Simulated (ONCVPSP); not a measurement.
**Transferability test, ONCV potential for At (Z = 85)**

At, optimised norm-conserving Vanderbilt (ONCV), made with ONCVPSP 4.0.1 (PBEsol, scalar-relativistic). Core [Kr] 4d10 4f14, reference 5s2 5p6 5d10 6s2 6p5. Waves: 5s+6s: rc 1.45 bohr, ncon 4, nbas 8, qcut 9 1/bohr, 2 projectors; 5p+6p: rc 1.25 bohr, ncon 3, nbas 6, qcut 12.4 1/bohr, 3 projectors, debl 3 Ha; 5d: rc 1.90 bohr, ncon 4, nbas 9, qcut 7 1/bohr, 2 projectors, debl 0.6 Ha. Local part: polynomial inside 1.15 bohr (lpopt 2, dvloc0 2 Ha). Core correction: Teter function, fcfact 1.5, rcfact 1.1.

In the d channel the program set the typed energies aside and used -1.455, 0.250 Ha.

Energies are relative to the spin-unpolarised reference configuration 5s2 5p6 5d10 6s2 6p5; without spin polarisation the order of configurations can differ from experiment.

Q: Give the all-electron excitation energy and the error of the potential for: 5s2 5p6 5d10 6s2 6p4; 5s2 5p6 5d10 6s2 6p3; 5s2 5p6 5d10 6s2 6p2; 5s2 5p5 5d10 6s2 6p5.

A:

```
valence configuration  charge  ΔE all-electron (eV)  error AE − PS (meV)
 5s2 5p6 5d10 6s2 6p4      +1                10.520                 -4.3
 5s2 5p6 5d10 6s2 6p3      +2                29.276                  -13
 5s2 5p6 5d10 6s2 6p2      +3                56.973                  -26
 5s2 5p5 5d10 6s2 6p5      +1               124.612                 -217
```

Levels in the configuration 5s2 5p6 5d10 6s2 6p3:

```json
{"level": "5s", "all-electron (eV)": "-205.713", "pseudo (eV)": "-205.740"}
{"level": "5p", "all-electron (eV)": "-135.944", "pseudo (eV)": "-135.954"}
{"level": "5d", "all-electron (eV)": "-58.650", "pseudo (eV)": "-58.649"}
{"level": "6s", "all-electron (eV)": "-37.339", "pseudo (eV)": "-37.339"}
{"level": "6p", "all-electron (eV)": "-23.136", "pseudo (eV)": "-23.135"}
```

Time and hardware: the ONCVPSP run behind this took 4.7 s of wall time on one thread (processor not recorded).
